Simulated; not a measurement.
Candidate structures and what became of them. [ScH2]+. Multiplicity 1 throughout.

Method: PBE/def2-TZVP, restricted.

```tsv
	start	first stationary point	final structure	point group	ΔE (kcal/mol)
A	linear	saddle of order 2 (D∞h; linear; against the end: H–Sc 1.84 against 1.74 Å; sorted bond angles differing by up to 72°)	same bonds, bent, 108°	C2v	0.0
B	bent 150	minimum	same bonds, bent, 108°	C2v	0.0
C	bent 120	minimum	same bonds, bent, 108°	C2v	0.0
D	bent 90	minimum	same bonds, bent, 107°	C2v	0.0
```

A symmetric start tends to keep its symmetry and may stop on a saddle point; such points were followed down their imaginary modes. ΔE is the electronic energy of the final structure above the lowest one found. Bonds are judged by distance (1.2 times the sum of covalent radii, 1.32 for bridging hydrogen, 1.5 where pieces are held stiffly; atoms across a flat four-ring of two O, N, S or halogen bridges, and doubly bridged s-block atoms, are not joined). These are local relaxations, not a global search.
